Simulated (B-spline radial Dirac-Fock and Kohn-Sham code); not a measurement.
**How the binding energies of Pu⁶⁶⁺ add up**

System: Pu⁶⁶⁺, [Ar] 3d10; nuclear rms radius 5.8948 fm (A = 244).

These are calculated numbers from a radial B-spline solver; the model is Dirac-Fock (average of configuration) total-energy differences with a finite nucleus, the Breit interaction including its frequency dependence, and self-energy and vacuum-polarisation corrections. Correlation and solid-state effects are left out. Energies are counted from the vacuum level.

All terms are in eV, carry their sign (relaxation lowers the binding energy) and add up to the binding energy; ⟨r⟩ is the mean radius of the orbital in the initial state.

| subshell | −ε (Koopmans) | relaxation | Breit | self-energy | vacuum polarisation | binding energy | ⟨r⟩ (bohr) |
| --- | --- | --- | --- | --- | --- | --- | --- |
| 1s | 127050.4 | -58.81 | -513.39 | -373.31 | 96.11 | 126201.0 | 0.013 |
| 2s | 27539.5 | -20.66 | -65.88 | -62.52 | 15.54 | 27406.0 | 0.055 |
| 2p1/2 | 26725.2 | -25.67 | -108.53 | -6.49 | 2.03 | 26586.6 | 0.044 |
| 2p3/2 | 22432.2 | -20.23 | -57.42 | -6.13 | -0.39 | 22348.1 | 0.054 |
| 3s | 9997.8 | -3.19 | -15.15 | -15.50 | 3.84 | 9967.8 | 0.140 |
| 3p1/2 | 9640.3 | -4.01 | -24.50 | -2.21 | 0.59 | 9610.2 | 0.131 |
| 3p3/2 | 8586.2 | -2.86 | -12.61 | -1.93 | -0.10 | 8568.7 | 0.148 |
| 3d3/2 | 8049.9 | -4.34 | -11.56 | 0.64 | -0.11 | 8034.5 | 0.127 |
| 3d5/2 | 7836.4 | -3.80 | -8.05 | 0.11 | -0.10 | 7824.5 | 0.132 |

For the deepest level, K (1s), the Breit terms make up -0.407 % of the binding energy, QED -0.220 % and orbital relaxation -0.047 %.

Spin-orbit splittings: 2p 4238.5 eV, 3p 1041.5 eV, 3d 210.0 eV.

Going to the tabulated ground configuration of the next ion removes an electron from M5 (3d5/2), computed at 7824.5 eV. NIST lists 7830 ± 40 eV as the ionisation energy of this species (theoretical), +5.48 eV from the computed value, within the stated uncertainty.
